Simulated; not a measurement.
Results of a calculation; reference values are marked as such.
Neutral flerovium, configuration [Rn] 5f14 6d9 7s2 7p2 7d1 (a chosen configuration; the ground configuration is not known).

Level of theory: scalar-relativistic Kohn-Sham, PBE, spin-unpolarised, spherical densities, point nucleus (a radial shooting solver on a logarithmic mesh with Libxc functionals).

Energy parts (eV):
| part | energy |
|---|---|
| total | -1345198.20 |
| kinetic | 1856591.54 |
| electron-nucleus | -3655473.39 |
| Hartree | 472978.42 |
| exchange-correlation | -19294.77 |

Orbitals (lengths in bohr, moments of r in powers of bohr; r(90%) holds 90 % of the orbital's charge):
| orbital | occ. | eigenvalue (eV) | <r^4> | r(90%) |
|---|---|---|---|---|
| 1s | 2 | -203925.6 | 5.352e-08 | 0.0180 |
| 2s | 2 | -41935.77 | 6.430e-06 | 0.0626 |
| 2p | 6 | -30729.92 | 8.423e-06 | 0.0669 |
| 3s | 2 | -11286.57 | 0.0002318 | 0.153 |
| 3p | 6 | -8313.620 | 0.0003655 | 0.172 |
| 3d | 10 | -6645.974 | 0.0002974 | 0.164 |
| 4s | 2 | -3260.862 | 0.004327 | 0.316 |
| 4p | 6 | -2303.412 | 0.007395 | 0.362 |
| 4d | 10 | -1669.510 | 0.009019 | 0.382 |
| 4f | 14 | -1090.003 | 0.008100 | 0.373 |
| 5s | 2 | -869.5434 | 0.06174 | 0.611 |
| 5p | 6 | -550.6595 | 0.1178 | 0.719 |
| 5d | 10 | -318.2503 | 0.1995 | 0.822 |
| 5f | 14 | -106.7047 | 0.4479 | 1.01 |
| 6s | 2 | -173.2840 | 1.017 | 1.23 |
| 6p | 6 | -85.4852 | 2.635 | 1.56 |
| 6d | 9 | -24.3067 | 10.76 | 2.22 |
| 7s | 2 | -21.6943 | 33.71 | 2.96 |
| 7p | 2 | -7.0330 | 194.2 | 4.59 |
| 7d | 1 | -0.6949 | 14030 | 13.6 |

The highest occupied level is 7d at -0.695 eV. Summed over all electrons, <r^2> = 169.8 bohr^2, which gives a Langevin (diamagnetic) susceptibility term of -134 x 10^-6 cm^3/mol. The density falls to 0.001 e/bohr^3 at r = 4.77 bohr.

Time and hardware: the calculation behind this took 0.33 s (wall time) on one thread (processor not recorded).
